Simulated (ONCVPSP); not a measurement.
**At (Z = 85): ONCV pseudisation with PBEsol, scalar-relativistic reference atom.**

ONCVPSP 4.0.1 input, shortened (lines: element, Z, core and valence counts, functional; n l f; lmax; l rc ep ncon nbas qcut; lloc lpopt rc5 dvloc0; l nproj debl; icmod fcfact rcfact), PBEsol, scalar-relativistic:

```
  At 85.00   10    5  -116133      upf
    1    0    2.00
    2    0    2.00
    2    1    6.00
    3    0    2.00
    3    1    6.00
    3    2   10.00
    4    0    2.00
    4    1    6.00
    4    2   10.00
    4    3   14.00
    5    0    2.00
    5    1    6.00
    5    2   10.00
    6    0    2.00
    6    1    5.00
    2
    0    1.35    0.00    4    7    8.30
    1    1.50    0.00    4    7   11.60
    2    1.65    0.00    3    8    8.70
    4    1    0.95    0.00
    0    2    2.50
    1    3    1.50
    2    2    2.80
    3    4.50    1.35
```

All-electron outer shells of the reference configuration (PBEsol, scalar-relativistic, ld1.x):

```tsv
shell	level (eV)	outermost node (bohr)	outermost maximum (bohr)
4d	-488.49	0.18	0.37
4f	-194.53	–	0.33
5s	-186.52	0.43	0.74
5p	-116.78	0.46	0.81
5d	-39.60	0.49	0.97
6s	-19.43	0.93	1.70
6p	-6.69	1.07	2.16
```

Results:

```json
{
  "Cutoffs needed": "39 Ha and 54 Ha (the cutoffs (Ha) at which the residual kinetic energy of the hardest occupied pseudo-wave falls to 1 and 0.1 mHa per electron)",
  "Ghost test": "no bound ghost flagged; GHOST(+) flagged for s at 216.8 eV",
  "Largest excitation error": "-29 meV (all-electron minus pseudo) for 5s2 5p6 5d10 6s2 6p2, out of 4 test configurations",
  "rms error of d²Exc/dni dnj": "5.50 mHa without and 0.64 mHa with the model core"
}
```

Generation and tests took about 6.9 s on one core of a shared server CPU.
